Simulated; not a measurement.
All-electron atom: Fm10+ in [Hg] 5f6 6p4 (not the ground configuration).

Calculated with a radial shooting solver on a logarithmic mesh with Libxc functionals: scalar-relativistic Kohn-Sham, r2SCAN, spin-polarised, spherical densities, finite nucleus; open shells are filled with parallel spins first (spin-orbit coupling, left out, can overturn this in heavy ions); meta-GGA in the generalised Kohn-Sham scheme; Fermi nuclear charge, rms radius 5.89 fm (estimated from 0.836 A^(1/3) + 0.57 fm).

Energy parts (hartree):
total: -34669.9744
kinetic: 42371.6088
electron-nucleus: -88664.0653
Hartree: 12166.3707
exchange-correlation: -543.8885

Orbitals (lengths in bohr, moments of r in powers of bohr):
orbital	occ.	eigenvalue (hartree)	<r^4>	<r>	<1/r>	<r^2>
1s up	1	-5251.007	1.240e-07	0.01200	143.7	0.0002050
1s down	1	-5250.998	1.240e-07	0.01200	143.7	0.0002050
2s up	1	-1021.393	0.00001624	0.05031	33.97	0.003026
2s down	1	-1021.391	0.00001624	0.05031	33.97	0.003026
2p up	3	-822.1902	0.00001627	0.04811	26.91	0.002845
2p down	3	-822.1844	0.00001626	0.04811	26.91	0.002845
3s up	1	-270.0816	0.0005701	0.1301	12.41	0.01941
3s down	1	-270.0168	0.0005699	0.1300	12.42	0.01940
3p up	3	-215.6735	0.0007309	0.1363	10.46	0.02160
3p down	3	-215.6038	0.0007307	0.1363	10.46	0.02160
3d up	5	-174.2918	0.0005733	0.1247	9.590	0.01816
3d down	5	-174.2369	0.0005730	0.1247	9.591	0.01815
4s up	1	-77.10481	0.01101	0.2791	5.439	0.08790
4s down	1	-77.07061	0.01102	0.2792	5.436	0.08795
4p up	3	-59.33301	0.01601	0.3042	4.677	0.1050
4p down	3	-59.31023	0.01600	0.3042	4.674	0.1051
4d up	5	-43.48609	0.01970	0.3145	4.215	0.1137
4d down	5	-43.45663	0.01965	0.3145	4.214	0.1136
4f up	7	-27.50882	0.02000	0.3044	3.872	0.1075
4f down	7	-27.45071	0.01990	0.3043	3.872	0.1074
5s up	1	-22.71380	0.1788	0.5670	2.508	0.3589
5s down	1	-22.52873	0.1764	0.5650	2.522	0.3565
5p up	3	-17.01319	0.2947	0.6391	2.146	0.4575
5p down	3	-16.77783	0.2906	0.6367	2.157	0.4543
5d up	5	-11.48932	0.5197	0.7263	1.832	0.5962
5d down	5	-11.21865	0.5135	0.7235	1.842	0.5919
6s up	1	-7.95159	2.805	1.137	1.185	1.434
6s down	1	-7.66910	2.899	1.145	1.176	1.455
5f up	6	-6.23066	1.382	0.8991	1.431	0.9310
6p up	3	-6.22682	4.985	1.313	1.003	1.912
6p down	1	-5.98039	5.270	1.330	0.9870	1.962
5f down	0	-5.93916	1.415	0.9001	1.434	0.9358

The highest occupied level is 6p down at -162.73 eV. The density falls to 0.001 e/bohr^3 at r = 2.60 bohr. Spin moment in Bohr magnetons: 8. The electron density at the nucleus is 1.368e+07 e/bohr^3 (large components only). The spin density at the nucleus is -115.8 e/bohr^3 (1s -12.8, 2s 2.5, 3s -59.7, 4s 95.1, 5s -209.7, 6s 68.7).

The run behind this took 0.21 s (wall time) on one thread (processor not recorded).
